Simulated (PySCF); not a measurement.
Constitutional and geometric isomers with formula C2H6O2. Isolated molecules, 0 K electronic values unless said otherwise. One relaxed conformer stands for each flexible species; it need not be the lowest. Strings in code marks are SMILES.

Method: PBE-D3(BJ)/def2-TZVP // PBE0-D3(BJ)/def2-TZVP run with PySCF 2.14.0. All candidates: neutral, multiplicity 1. 

```json
{
 "HOMO–LUMO gap": "5.93 eV",
 "HOMO": "-6.06 eV"
}
```

**Question.** Which member has these values?
A) `CC(O)O` (O–C–O–H torsion 74°, O–C–O–H torsion -74°)
B) `COCO` (C–O–C–O torsion 68°, O–C–O–H torsion 64°)
C) `OCCO`

**Answer.** C, `OCCO`. The others give `COCO` (C–O–C–O torsion 68°, O–C–O–H torsion 64°): 6.62 eV, -6.26 eV; `CC(O)O` (O–C–O–H torsion 74°, O–C–O–H torsion -74°): 6.25 eV, -6.56 eV
